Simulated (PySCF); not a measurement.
The same groups moved round the core (furan fluoro+boryl). Isolated molecules, 0 K electronic values unless said otherwise. One relaxed conformer stands for each flexible species; it need not be the lowest. Strings in code marks are SMILES.

Method: B3LYP-D3(BJ)/def2-TZVP // B3LYP-D3(BJ)/def2-SVP run with PySCF 2.14.0. All candidates: neutral, multiplicity 1. B3LYP has the VWN-RPA correlation part, as in Gaussian. Excitations are Tamm–Dancoff values on a coarser integration grid. The basis has no diffuse functions, so Rydberg states are missing or too high.

```yaml
brightest of the four lowest singlets (TDA): 5.94 eV
HOMO: -6.99 eV
LUMO: -2.13 eV
```

**Question.** Say which member has these values.
A) `Bc1cc(F)co1`
B) `Bc1ccoc1F`
C) `Bc1ccc(F)o1`
D) `Bc1cocc1F`

**Answer.** D, `Bc1cocc1F`. The others give `Bc1cc(F)co1`: 4.85 eV, -7.12 eV, -2.40 eV; `Bc1ccoc1F`: 6.15 eV, -6.91 eV, -1.94 eV; `Bc1ccc(F)o1`: 5.05 eV, -7.03 eV, -2.18 eV
